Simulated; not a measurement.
Computed with an electronic-structure code on PBE0-D4/def2-TZVP structures; ΔE is electronic, products minus reactants. CCSD(T)/CBS is the MP2 limit (def2-TZVPP, def2-QZVPP) plus CCSD(T) − MP2 in def2-TZVPP, frozen cores. This one scheme is used for every species. DFT in def2-TZVPP. For Ga outer-core shells are correlated without core-valence functions, which leaves a few kJ/mol of doubt a bond. Scalar relativity is left out up to krypton. One conformer a species, not always the lowest.

Consider the ligand exchange at a Ga–C bond: `C[CH](C)[Ga]([OH])[CH](C)C` + H₂S → `C[CH](C)[Ga]([OH])[SH]` + `CCC`.

```tsv
level	ΔE (kJ/mol)
PBE-D4	-122.1
r2SCAN-D4	-129.2
r2SCAN	-131.4
PBE0	-131.8
HF/def2-TZVPP	-147.0
SCS-MP2/def2-TZVPP	-122.4
HF/CBS(def2)	-146.7
CCSD/CBS(def2)	-122.1
```

**Question.** What does CCSD(T)/CBS give? (Estimate.)

**Answer.** The calculation gave: -120.0 kJ/mol. The listed levels differ from it by -2.1, -9.2, -11.4, -11.8, -27.0, -2.4, -26.7, -2.1 kJ/mol.

Largest T1 diagnostic among the species: 0.012.

From PBE to PBE0 (25 % exact exchange), in def2-TZVPP and without D4, ΔE moves by −4.1 kJ/mol. The D4 term adds +8.3 kJ/mol with B3LYP and +5.1 kJ/mol with PBE0; it sums over pairs of atoms, weighted by their polarisabilities, and B3LYP, whose exchange is more repulsive, gets the larger term.

B3LYP here is the variant with VWN-RPA as its local correlation; programs differ in this.

CCSD(T)/CBS has its own doubt, a few kJ/mol and more with outer-core shells, so smaller differences from it don't rank the levels.

Wall times of runs on species here (3 to 23 atoms): PBE0-D4/def2-TZVPP single point (4 runs), 0.25 to 9.5 s each on 2 to 4 threads, plus one NVIDIA H100 GPU for 2 of the runs; PBE0-D4/def2-TZVP vibrational analysis (2 runs), 2.9 s to 1.7 min each on 2 threads. The processor was AMD EPYC 7R13 (where recorded). Some hosts and some GPUs were shared, and the program was a development build.
